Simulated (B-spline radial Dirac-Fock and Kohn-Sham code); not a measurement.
# Hs³⁺: M5-N45N45 lines in intermediate coupling

System: Hs³⁺, configuration [Rn] 5f14 6d4 7s1 (predicted ground configuration).

The run's input, task.json:

```json
{"items": [{
  "Z": 108,
  "q": 3,
  "cfg": [[1, 0, 2], [2, 0, 2], [2, 1, 6], [3, 0, 2], [3, 1, 6], [3, 2, 10], [4, 0, 2], [4, 1, 6], [4, 2, 10], [4, 3, 14], [5, 0, 2], [5, 1, 6], [5, 2, 10], [5, 3, 14], [6, 0, 2], [6, 1, 6], [6, 2, 4], [7, 0, 1]],
  "A": 269,
  "rrms": 5.9666,
  "do": ["binding", "quiet", "double"]
}]}
```

Launch: `python xray_run.py task.json out`

Model: Dirac-Fock ΔSCF + Breit + QED. Program: a radial B-spline solver. The two-hole levels come from diagonalising the Coulomb interaction among the jj configurations; intensities are independent-particle Coulomb rates. Kinetic energies are from the vacuum level. Correlation and solid-state effects are left out. Open outer shells are spectators and are not coupled to the holes.

```
kinetic energy (eV)  J  leading jj holes (weight)  leading LS term (weight)  intensity (%)
             2598.8  0                N4N4 (1.00)                ³P0 (0.55)            0.1
             2613.6  2                N4N4 (1.00)                ³F2 (0.64)            0.5
             2707.7  4                N4N5 (1.00)                ¹G4 (0.83)           21.4
             2708.6  1                N4N5 (1.00)                ³P1 (1.00)            6.4
             2711.1  2                N4N5 (1.00)                ³P2 (0.51)           10.1
             2717.1  3                N4N5 (1.00)                ³F3 (1.00)           10.5
             2797.7  0                N5N5 (1.00)                ¹S0 (0.55)            5.6
             2810.5  2                N5N5 (1.00)                ¹D2 (0.48)           18.8
             2815.7  4                N5N5 (1.00)                ³F4 (0.83)           26.6
```

The strongest line, by its leading LS label ³F4, lies at 2815.7 eV. The mean weight of the leading component is 1.00 in jj and 0.71 in LS coupling, so jj labels describe these levels better.

Values without a named source are computed, but for edge energies of neutral atoms, which are taken from tables.
